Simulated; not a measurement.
# Four-centre ligand exchange

Start structure (CH5BCl3N, singlet), relaxed at PBE0-D4/def2-TZVP:

```xyz
11
angstrom
B 0.4899 -1.2120 -0.1153
Cl 1.6498 -0.8240 -1.4728
Cl -1.0619 -1.9934 -0.6804
Cl 1.2881 -2.1341 1.2553
H 0.9420 0.5848 0.9371
N 0.0793 0.1954 0.5600
C -0.5993 1.1842 -0.3003
H -0.5054 -0.0403 1.3603
H 0.0559 1.4162 -1.1367
H -0.8219 2.0859 0.2693
H -1.5166 0.7372 -0.6765
```

The step: BCl₃ ([Cl][B]([Cl])[Cl]) + CH₅N ([CH3][NH2]) → CH₄BCl₂N ([CH3][NH][B]([Cl])[Cl]) + HCl; bonds formed: Cl2–H5; dative contacts that become bonds: B1–N6; bonds broken: B1–Cl2, H5–N6. Basis: def2-TZVPP and def2-QZVPP; cores frozen in the correlated methods. Extrapolation: Hartree–Fock as exp(−7.88 √X), correlation as X^−2.97. Energies below are by CCSD(T) at an estimated basis limit (MP2 extrapolated from triple and quadruple zeta, plus CCSD(T) − MP2 in triple zeta).

(1) What are the electronic barrier and the energy of the step, from the start structure to the end structure? (Judge from chemistry; the value comes from the calculation.)

T1 diagnostic: at most 0.012.

## Answers

(1) By the calculation: Barrier 34.71 kcal/mol; step energy 16.25 kcal/mol (uphill); reverse barrier, their difference, 18.46 kcal/mol. Barrier and step energy count from the start structure, the reverse barrier from the end structure.

The saddle point: One imaginary mode of 735i cm⁻¹.
| pair | start (Å) | saddle (Å) | end (Å) |
| --- | --- | --- | --- |
| B1–N6 | 1.61 | 1.50 | 1.39 |
| Cl2–H5 | 2.88 | 1.63 | 1.29 |
| B1–Cl2 | 1.83 | 2.67 | 3.86 |
| H5–N6 | 1.02 | 1.20 | 2.09 |

Zero-point energy (harmonic, PBE0-D4): ZPE is 48.56 kcal/mol at the start and 44.44 kcal/mol at the saddle, so the barrier goes from 34.71 to 30.59 kcal/mol.

First-order rate constant out of the start structure at 698 K by transition-state theory, with harmonic vibrational free energies alone and no tunnelling: ΔA‡ = 29.83 kcal/mol, so k = (kB T/h) exp(−ΔA‡/kB T) ≈ 10^4 s⁻¹ (an order of magnitude at best: rotation, the number of equivalent paths and anharmonicity are left out).

The step is the kind of exchange with an N–H group that builds nitride films in atomic layer and chemical vapour deposition.

Labels in which every atom is bracketed show which atoms are joined, not bond orders.

For scale, one of the runs: CCSD(T)/def2-TZVPP, 289 basis functions, launched by `dft run in.yaml --threads 8 --pin off --events-out ev --progress --plain --max-ram 19148MiB`. The run took 3 min on 8 CPU threads of an Arm Neoverse V2 (shared host), with 8.8 GiB of host memory at its peak.
